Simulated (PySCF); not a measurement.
## Finite-field polarisability of Ir⁺ (iridium, charge +1)

[Xe] 4f14 5d7 6s1, high-spin 5F determinant. Calculation: PySCF 2.14, in def2-TZVPPD with the def2 core potential (60 electrons) (6s5p3d2f1g, 59 functions); a scalar-relativistic core potential. Frozen: 5s2 5p6. Energy changes in a uniform field (μhartree):

| axis | F (au) | HF | MP2 | CCSD | CCSD(T) |
| --- | --- | --- | --- | --- | --- |
| x | 0.0027 | -100.167 | -84.840 | -89.282 | -88.872 |
| x | 0.0054 | -400.709 | -339.447 | -357.189 | -355.552 |
| y | 0.0027 | -100.167 | -84.840 | -89.282 | -88.872 |
| y | 0.0054 | -400.709 | -339.447 | -357.189 | -355.552 |
| z | 0.0027 | -100.166 | -84.840 | -89.282 | -88.872 |
| z | 0.0054 | -400.705 | -339.446 | -357.187 | -355.551 |

Question: Derive α along x at CCSD(T) from the two fields.

Answer: With ΔE = −αF²/2 − γF⁴/24, α = −(16 ΔE(F) − ΔE(2F))/(6F²) = 24.38 bohr³.

Question: And the mean polarisability at each level?

Answer: HF 27.48, MP2 23.27, CCSD 24.49, CCSD(T) 24.38 bohr³.

Spin-orbit coupling, absent here, splits the open shell strongly.
